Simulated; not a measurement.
PBE against PBE0 for RhC. Each level is taken at its own relaxed geometries (where no basis is named, def2-TZVP with def2 ECPs; DFT functionals carry a dispersion term only where D3 is named).

The structure compared is the lowest at PBE0 among those that both levels reach and that pass the checks made (modes over 15 cm⁻¹, clear bonding, no singlet with degenerate open orbitals and, where defined, T1 under 0.022 for singlets or 0.03 for open shells and <S²> within 0.1 of the pure value). Its geometry at PBE0:

```xyz
2

Rh    -0.0156    -0.0072    -0.7952
C      0.0156     0.0072     0.7952
```
Charge 0, spin multiplicity 2.

```tsv
quantity	PBE	r2SCAN	B3LYP (VWN5)	PBE0
quartet above doublet (kcal/mol)	(withheld)	37.9	40.0	38.6
sextet above doublet (kcal/mol)	(withheld)	84.2	88.2	82.0
mean C–Rh bond of the doublet (Å)	(withheld)	1.601	1.604	1.591
highest mode of the doublet (cm⁻¹)	(withheld)	1120	1103	1134
```

Q: Estimate the withheld PBE values from the levels shown.

A: 
- quartet above doublet (kcal/mol), PBE: 45.7
- sextet above doublet (kcal/mol), PBE: 102.3
- mean C–Rh bond of the doublet (Å), PBE: 1.617
- highest mode of the doublet (cm⁻¹), PBE: 1087

PBE − PBE0: quartet above doublet (kcal/mol) +7.1; sextet above doublet (kcal/mol) +20.3; mean C–Rh bond of the doublet (Å) +0.026; highest mode of the doublet (cm⁻¹) -47.

Energy differences are electronic, without zero-point terms. Open shells are unrestricted. The multiplicity alone is fixed; the levels may sit in different spatial states. CCSD(T) was run as well and its T1 diagnostic is 0.035 or more at all its ends: a warning sign that the checks above can't see in DFT.

PBE0 is itself an approximate functional, so these are differences between two approximations. Differences are taken before rounding.
Like structures have the same bonds, angles within 12° and torsions within 30°; open shells and d-metal species must also agree within 0.045 Å and 12 % in the top mode, and such a diatomic may not be both longer by over 0.015 Å and stiffer by over 3 % at one level, to screen out the grossest mismatches of electronic state.
Spin–orbit coupling is left out, which matters for heavy atoms.
Bonds are judged by distance (1.2 times the sum of covalent radii, 1.32 for bridging hydrogen, 1.5 where pieces are held stiffly; atoms across a flat four-ring of two O, N, S or halogen bridges, and doubly bridged s-block atoms, are not joined).
